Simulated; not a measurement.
An input meant for TcO3(CH3) (CH₃O₃Tc) (charge 0, singlet; with a point charge).

```yaml
crystal:
  periodic: [false, false, false]
  atoms:
    - {symbol: Tc, position_ang: [0.891896, 1.550681, 0.611502]}
    - {symbol: O, position_ang: [0.708457, 1.439038, 3.774232]}
    - {symbol: O, position_ang: [3.859445, 1.302395, -0.475212]}
    - {symbol: O, position_ang: [-0.696364, 3.989650, -0.644602]}
    - {symbol: C, position_ang: [-0.960417, -1.669809, -0.658504]}
    - {symbol: H, position_ang: [-0.004992, -3.330789, 0.146567]}
    - {symbol: H, position_ang: [-0.861855, -1.701886, -2.734336]}
    - {symbol: H, position_ang: [-2.936151, -1.579281, -0.019666]}
basis:
  gaussian: {orbitals: def2-mTZVPP, fitting: {mean_field: cc-pVTZ-jkfit}, nuclear_model: gaussian, point_charges: [{charge: 2.00, position_ang: [6.183, -0.997, -0.179]}]}
hamiltonian: {xc: {name: revPBE0}, dispersion: d4}
scf: {omitted_lower_state_checks: [starts]}
```

```sh
$ dft run in.yaml --threads 4 --pin off --events-out ev --progress --plain --max-ram 3916MiB
```

Shortened log:

```
Functional definition: revPBE0
Error: [file] the basis set cc-pVTZ-JKFIT has no functions for Tc
```

In the def2 sets Tc takes a core potential; there is no spin–orbit coupling. The restricted singlet is unstable towards broken spin symmetry in Hartree–Fock (as tested in another run); at RKS revPBE0-D4/def2-mTZVPP this wasn't settled.

Cost: the run behind this (8 atoms in its input) lasted 0.05 s of wall time on 4 threads of Arm Neoverse V2. The host was shared, so the time is rough. The program was a development build.
